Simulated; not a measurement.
The gradient vanishes at this geometry of H4OSi3 (point group C2v).

```xyz
8

O     -0.7465     2.9883     0.1284
Si    -1.0590    -0.7420     0.0131
Si     1.2831    -0.1544    -0.0510
Si    -0.3734     1.4962     0.0635
H     -1.5677    -1.3984     1.2378
H     -1.6541    -1.3160    -1.2142
H      2.0141    -0.3958    -1.3148
H      2.1036    -0.4778     1.1372
```
Charge 0, spin multiplicity 1.

Problem. A frequency calculation with frozen-core MP2/def2-TZVP, restricted follows. What does it show?

Solution. First-order saddle, 216i cm⁻¹. Modes (cm⁻¹): 216i, 68, 203, 225, 324, 375, 447, 545, 560, 632, 670, 904 (the lowest ones). The lowest imaginary mode moves mainly H7, H8, H5, H6. Stepping along it and relaxing lowers the energy by 1.36 kcal/mol: the bonds are kept (that point against this one: Si–Si 2.34/2.35 against 2.34/2.42 Å; sorted bond angles differing by up to 22°; H–Si–Si–Si torsions 88/104/119° against 106/111°), and the point group is then C2 (minimum). Another start of this set ends 24.4 kcal/mol lower than the final point (bonds 4 H–Si, 2 O–Si, 2 Si–Si; C1).
